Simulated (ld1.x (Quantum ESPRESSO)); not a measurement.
## Np (Z = 93): TM pseudisation with LDA (PZ), scalar-relativistic reference atom.

```json
{
 "Element": "Np (Z = 93)",
 "Generator": "ld1.x (Quantum ESPRESSO) 7.5",
 "Type": "norm-conserving Troullier–Martins (Kleinman–Bylander form)",
 "Functional": "LDA (PZ)",
 "Relativity": "scalar-relativistic",
 "Frozen core": "[Xe] 4f14 5d10",
 "Valence charge": "15",
 "Reference configuration": "5f4 6s2 6p6 6d1 7s1.5 7p0 (charge +0.5)",
 "Partial waves": "6s (bound): rc 1.75 bohr; 6p (bound): rc 1.65 bohr; 6d (bound): rc 2.95 bohr; 5f (bound): rc 1.50 bohr",
 "Local potential": "the f channel",
 "Core correction": "a·sin(br)/r model core, default radius (core density twice the valence density)"
}
```

Occupied shells without a wave of their own: 7s. They enter only through the test configuration that unscreens the potential, and ld1.x also counts them in the model core charge.

All-electron outer shells of the reference configuration (LDA (PZ), scalar-relativistic, ld1.x):

```csv
shell,level (eV),outermost node (bohr),outermost maximum (bohr)
5p,-220.29,0.40,0.69
5d,-107.65,0.42,0.78
6s,-53.17,0.76,1.31
6p,-27.11,0.87,1.58
5f,-7.39,0.43,1.02
7s,-7.03,1.71,3.34
6d,-5.16,1.05,2.35
7p,-3.28,2.16,4.56
```

(1) Is a potential produced?

## Answers

(1) No. ld1.x (Quantum ESPRESSO) 7.5 stopped with "run_pseudo: Errors in PS-KS equation": the pseudo-atom solver did not find the valence states with the expected number of nodes, which is the usual sign of a ghost state. Before that it printed "Warning: n=2, l=0 expected 1 nodes, found 2".

Cost: the run behind this lasted 0.86 s of wall time on one thread (processor not recorded).
